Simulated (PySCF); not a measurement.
One of the candidates below gave these computed data.

All candidates are C8H12N2.

| technique | computed result |
| --- | --- |
| 13C NMR | chemical shifts (computed TMS as zero) by class: 160.6 (1 C), 159.8 (1 C), 93.0 (1 C), 92.8 (1 C), 89.4 (1 C), 44.0 (2 C), 41.6 (1 C) ppm [GIAO PBE0/pcSseg-1] |
| Dipole | 5.68 D [PBE0/pcSseg-1] |
| Rotational structure | rotational constants A, B, C: 2.604, 0.772, 0.605 GHz [GFN2-xTB] |
| 1H NMR | chemical shifts (computed TMS as zero) by class: 7.10 (1 H), 6.12 (1 H), 4.05 (3 H), 3.28 (6 H), 2.69 (1 H) ppm [GIAO PBE0/pcSseg-1] |
| NMR, other nuclei | isotropic shieldings of nuclei other than C and H, by class: -81 (1 N), 169 (1 N) ppm [GIAO PBE0/pcSseg-1] |

Gas-phase values; electronic properties from PySCF, density fitting. Levels stand in brackets. The structure is a single GFN2-xTB conformer in the gas phase; no vibrational or solvent corrections. Each NMR value is the plain mean over a class of atoms that symmetry, rotation or inversion makes alike.

Question: Which candidate is it?
A. `C=CCn1nccc1CC`
B. `Cc1ccnn1C1CCC1`
C. `C=C1C=CC(CN)=C1CN`
D. `C#CC(/C=N\C)=C\N(C)C`
E. `C#CC[C@@H](C#N)CCNC`

Answer: D. It is `C#CC(/C=N\C)=C\N(C)C`. Numbering: `[CH:1]#[C:2][C:3](/[CH:4]=[N:5]\[CH3:6])=[CH:7]\[N:8]([CH3:9])[CH3:10]`. Its formula, C8H12N2, gives 4 degrees of unsaturation: 0 rings and 4 π bonds in the structure found. 8 carbons fall into 7 classes; from least to most shielded: vinylic carbon bearing nitrogen [C7] (160.6 ppm), imine carbon [C4] (159.8 ppm), terminal alkyne carbon [C1] (93.0 ppm), fully substituted alkene carbon [C3] (92.8 ppm), alkyne carbon [C2] (89.4 ppm), N-methyl carbon [C9/C10] (44.0 ppm, 2 C, up to 8.3 ppm apart in this geometry), N-methyl carbon [C6] (41.6 ppm). Hydrogen classes from least to most shielded: 1 H on an imine carbon, C4 (7.10 ppm), 1 H on a vinylic carbon bearing nitrogen, C7 (6.12 ppm), 3 H on an N-methyl carbon, C6 (4.05 ppm, a mean of values up to 0.5 ppm apart in this geometry), 6 H on 2 N-methyl carbons, C9/C10 (3.28 ppm, a mean of values up to 2.3 ppm apart in this geometry), 1 H on a terminal alkyne carbon, C1 (2.69 ppm). The other shieldings belong to: -81 ppm, imine nitrogen [N5]; 169 ppm, enamine nitrogen [N8]. The optimised geometry has point group C1 and is an asymmetric top.

The others, at the same levels:
- `C=C1C=CC(CN)=C1CN` fails: it has 8 carbon classes against 7; its computed 13C shifts are 159.7 (1 C), 149.3 (1 C), 148.4 (1 C), 142.8 (1 C), 129.1 (1 C), 127.9 (1 C), 44.5 (1 C), 40.6 (1 C) ppm, 1H shifts are 6.51 (1 H), 6.32 (1 H), 6.13 (1 H), 6.12 (1 H), 4.00 (2 H), 3.72 (2 H), 2.04 (2 H), 0.74 (2 H) ppm and rotational constant A is 1.853 GHz (against 2.604 GHz).
- `C#CC[C@@H](C#N)CCNC` fails: it has 8 carbon classes against 7; its computed 13C shifts are 126.7 (1 C), 86.4 (1 C), 78.2 (1 C), 52.5 (1 C), 40.0 (1 C), 37.1 (1 C), 27.5 (1 C), 25.5 (1 C) ppm, 1H shifts are 3.61 (1 H), 3.02 (1 H), 2.83 (1 H), 2.78 (1 H), 2.71 (3 H), 2.42 (1 H), 2.20 (1 H), 1.49 (1 H), 1.49 (1 H), -0.45 (1 H) ppm and rotational constant A is 1.508 GHz (against 2.604 GHz).
- `C=CCn1nccc1CC` fails: it has 8 carbon classes against 7; its computed 13C shifts are 148.8 (1 C), 146.2 (1 C), 141.9 (1 C), 123.0 (1 C), 111.2 (1 C), 58.2 (1 C), 22.8 (1 C), 18.3 (1 C) ppm, 1H shifts are 7.43 (1 H), 6.20 (1 H), 6.19 (1 H), 5.61 (1 H), 5.46 (1 H), 4.92 (2 H), 2.89 (2 H), 1.15 (3 H) ppm and rotational constant A is 1.742 GHz (against 2.604 GHz).
- `Cc1ccnn1C1CCC1` fails: its computed 13C shifts are 142.5 (1 C), 140.3 (1 C), 110.5 (1 C), 51.5 (1 C), 31.7 (2 C), 14.5 (1 C), 13.0 (1 C) ppm, 1H shifts are 7.57 (1 H), 6.04 (1 H), 4.45 (1 H), 3.11 (2 H), 2.36 (2 H), 2.31 (3 H), 1.93 (1 H), 1.80 (1 H) ppm and smallest rotational constant is 0.826 GHz (against 0.605 GHz).

Each candidate is one conformer, not necessarily the lowest. The conformers computed, where there is a choice (atom-mapped SMILES and torsion angles):
- `[CH:1]#[C:2][C:3](/[CH:4]=[N:5]\[CH3:6])=[CH:7]\[N:8]([CH3:9])[CH3:10]`: C2–C3–C4–N5 11°, C3–C7–N8–C9 -5°
- `[CH2:1]=[C:2]1[CH:3]=[CH:4][C:5]([CH2:6][NH2:7])=[C:8]1[CH2:9][NH2:10]`: C4–C5–C6–N7 106°, C5–C8–C9–N10 70°, H–N7–C6–C5 -61°, H–N7–C6–C5 180°, H–N10–C9–C8 -57°, H–N10–C9–C8 59°
- `[CH:1]#[C:2][CH2:3][C@@H:4]([C:5]#[N:6])[CH2:7][CH2:8][NH:9][CH3:10]`: C2–C3–C4–C5 175°, C3–C4–C7–C8 172°, C4–C7–C8–N9 -60°, C7–C8–N9–C10 174°
- `[CH2:1]=[CH:2][CH2:3][n:4]1[n:5][cH:6][cH:7][c:8]1[CH2:9][CH3:10]`: C1–C2–C3–N4 131°, C2–C3–N4–N5 106°, C7–C8–C9–C10 91°
- `[CH3:1][c:2]1[cH:3][cH:4][n:5][n:6]1[CH:7]1[CH2:8][CH2:9][CH2:10]1`: N5–N6–C7–C8 -60°

Run times: 5 timed runs behind this (PBE0/pcSseg-1 NMR shielding; inputs of 22 atoms) needed 41 s to 4.3 min of wall time each (median 96 s), on one thread of Arm Neoverse V2 or Intel Xeon at 2.5 GHz (where recorded). Some hosts were shared with other jobs, which can slow a run.
